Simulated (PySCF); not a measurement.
Compound: C₃H₉PSi.
SMILES with atom numbers: `[CH3:1][Si:2]1([PH2:3])[CH2:4][CH2:5]1` (hydrogens: H6, H7, H8 on C1; H9, H10 on P3; H11, H12 on C4; H13, H14 on C5)

Torsions of this conformer, `[CH3:1][Si:2]1([PH2:3])[CH2:4][CH2:5]1`: H–P3–Si2–C1 -48°, H–P3–Si2–C1 46°.

The closed-shell ground state was solved at several levels (PySCF, density fitting, gas phase, non-relativistic). One conformer (not necessarily the lowest) at the PBE0-D3(BJ)/def2-SVP geometry, without solvent, vibrations or thermal averaging.

```tsv
level	basis functions	HOMO (eV)	LUMO (eV)	gap (eV)	dipole (D)
PBE0/cc-pVTZ	284	-6.60	0.43	7.03	1.50
PBE0/pcSseg-1	144	-6.70	0.49	7.19	1.66
PBE0/STO-3G	42	-4.44	5.27	9.71	1.54
BHandHLYP/pcSseg-1	144	-7.70	1.44	9.14	1.63
PBE/pcSseg-1	144	-5.58	-0.37	5.21	1.59
CAM-B3LYP/pcSseg-1	144	-7.98	1.59	9.57	1.63
OPBE/pcSseg-1	144	-5.57	-0.29	5.28	1.68
PBE0/def2-TZVP	221	-6.61	0.34	6.95	1.49
PBE0/6-31G	71	-6.66	0.99	7.65	1.99
BLYP/pcSseg-1	144	-5.41	-0.24	5.17	1.50
wB97X-D/pcSseg-1	144	-8.55	2.21	10.76	1.71
KT2/pcSseg-1	144	-5.63	-0.43	5.20	1.52
```

Question: What might PBE0/6-31G* (96 basis functions) give for the same quantities?

Answer: HOMO -6.46 eV, LUMO 0.75 eV, gap 7.21 eV, dipole 1.68 D.

Question: Over all these levels, which gives the widest orbital gap and which the narrowest?

Answer: wB97X-D/pcSseg-1 (range-separated hybrid) has the widest, 10.76 eV, and BLYP/pcSseg-1 (GGA) the narrowest, 5.17 eV. The two share the basis. From the narrowest to the widest the HOMO moves by -3.14 eV and the LUMO by +2.45 eV.

Question: How much does the basis alone move the frontier levels among the 6 PBE0 rows (the withheld one included)?

Answer: The HOMO by 2.26 eV and the LUMO by 4.93 eV. By rising basis size (HOMO, LUMO in eV): STO-3G -4.44, 5.27; 6-31G -6.66, 0.99; 6-31G* -6.46, 0.75; pcSseg-1 -6.70, 0.49; def2-TZVP -6.61, 0.34; cc-pVTZ -6.60, 0.43.

Question: In the pcSseg-1 basis, how does the gap go with the fixed share of exact exchange?

Answer: BLYP (0 %) 5.17 eV; KT2 (0 %) 5.20 eV; PBE (0 %) 5.21 eV; OPBE (0 %) 5.28 eV; PBE0 (25 %) 7.19 eV; BHandHLYP (50 %) 9.14 eV. Each rise in the share widens the gap here.

Question: How far do the dipole and the HOMO energy spread over the levels?

Answer: The dipole runs from 1.49 to 1.99 D (mean 1.62 D) and the HOMO from -8.55 to -4.44 eV.

Time and hardware: 13 timed runs behind this (inputs of 14 atoms) took 3.3 to 38 s of wall time each (median 15 s), on one thread of various Arm Neoverse and Intel Xeon processors. For example: PBE0/STO-3G NMR shielding, 3.3 s; PBE0/6-31G* NMR shielding, 7.8 s; wB97X-D/pcSseg-1 NMR shielding, 15 s; PBE/pcSseg-1 NMR shielding, 17 s; KT2/pcSseg-1 NMR shielding, 17 s; PBE0/cc-pVTZ NMR shielding, 38 s. Each time covers all that its run computed. The hosts were shared with other jobs, which can slow a run.
